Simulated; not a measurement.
Reaction (ligand exchange at the Si–F bond): `F[SiH](F)C[SiH3]` + NH₃ → `N[SiH](F)C[SiH3]` + H–F

Computed with an electronic-structure code on PBE0-D4/def2-TZVP structures; ΔE is electronic, products minus reactants. CCSD(T)/CBS adds triple-zeta CCSD(T) − MP2 to the extrapolated MP2 energy (def2 sets, frozen cores). This one scheme is used for every species. DFT in def2-TZVPP. One conformer a species, not always the lowest.

```json
{"level": "PBE-D4", "ΔE (kJ/mol)": "79.1"}
{"level": "SCS-MP2/def2-TZVPP", "ΔE (kJ/mol)": "86.4"}
{"level": "CCSD(T)/def2-TZVPP", "ΔE (kJ/mol)": "84.1"}
{"level": "CCSD/CBS(def2)", "ΔE (kJ/mol)": "84.9"}
```

Task: What does CCSD(T)/CBS give? (Best estimate.)

Result: The calculation gave: +82.8 kJ/mol. The listed levels differ from it by -3.7, 3.6, 1.3, 2.1 kJ/mol.

Largest T1 diagnostic among the species: 0.011.

In def2-TZVPP, CCSD(T) changes the Hartree–Fock value by −15.5 kJ/mol (the triples alone add −2.1 kJ/mol) and MP2 changes it by −18.1 kJ/mol. The D4 term adds −6.9 kJ/mol with B3LYP and −3.8 kJ/mol with PBE0; it sums over pairs of atoms, weighted by their polarisabilities, and B3LYP, whose exchange is more repulsive, gets the larger term.

CCSD(T)/CBS has its own doubt, a few kJ/mol and more with outer-core shells, so smaller differences from it don't rank the levels.

B3LYP here is the variant with VWN-RPA as its local correlation; programs differ in this.

Wall-clock times of runs on species here (2 to 13 atoms): PBE0-D4/def2-TZVPP single point (4 runs), 0.15 to 3.3 s each; CCSD(T)/def2-TZVPP single point (4 runs), 0.25 s to 3.8 min each. They ran on 2 to 4 threads of various AMD EPYC and Arm Neoverse processors (where recorded). Some hosts were shared, so the times are rough. The program was a development build.
